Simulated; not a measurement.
The numbers below are computed, except where a source is named.
Species: Cn7+. Configuration: [Hg] 5f14 6p(1/2: 2, 3/2: 3) 6d(3/2: 4, 5/2: 2) (not the ground configuration). Level of theory: Dirac Kohn-Sham, BLYP, spin-unpolarised, spherical densities, finite nucleus; Fermi nuclear charge, rms radius 6.07 fm (estimated from 0.836 A^(1/3) + 0.57 fm) (a radial shooting solver on a logarithmic mesh with Libxc functionals).

Normalised radial functions P(r) = r R(r) (large component), r in bohr:

```
   r/bohr * 6d3/2, o 6d5/2 (the largest magnitude, 0.999, reaches the edge; | marks zero, & curves that meet)
 0.001936                             &
 0.002254                             &
 0.002603                             &
  0.00303                             &
   0.0035                             &
 0.004042                             &
 0.004705                             &
 0.005434                             &
 0.006275                             &
 0.007306                             &
 0.008437                             &
 0.009744                             &
  0.01134                             o*
   0.0131                             |&
  0.01513                             |&
  0.01761                             |&
  0.02034                             |o*
  0.02349                             | &
  0.02735                             |  &
  0.03158                             |  o*
  0.03648                             |   o*
  0.04246                             |    o*
  0.04904                             |     o*
  0.05709                             |      &
  0.06593                             |      &
  0.07614                             |      &
  0.08864                             |    *o
   0.1024                             |  &
   0.1182                            *|o
   0.1376                         *o  |
    0.159                     * o     |
   0.1836                    &        |
   0.2137                    &        |
   0.2468                      o*     |
    0.285                          o *|
   0.3318                             |  o *
   0.3832                             |        o *
   0.4426                             |            o*
   0.5152                             |            &
    0.595                             |       * o
   0.6872                             *  o
      0.8                   *  o      |
   0.9239           * o               |
    1.076    * o                      |
    1.242  *o                         |
    1.435   &                         |
     1.67      o*                     |
    1.929           o *               |
    2.228                 o*          |
    2.593                      o*     |
    2.995                         o*  |
    3.459                           o*|
    4.026                            o*
     4.65                             &
```

6d3/2: eigenvalue -97.952 eV, 3 radial nodes at r = 0.115, 0.294, 0.688 bohr, <r> = 1.41 bohr, 90 % of the charge inside 2.02 bohr. 6d5/2: eigenvalue -93.160 eV, 3 radial nodes at r = 0.121, 0.307, 0.718 bohr, <r> = 1.47 bohr, 90 % of the charge inside 2.11 bohr.

Cost: the run behind this took 0.29 s of wall time on one thread (processor not recorded).
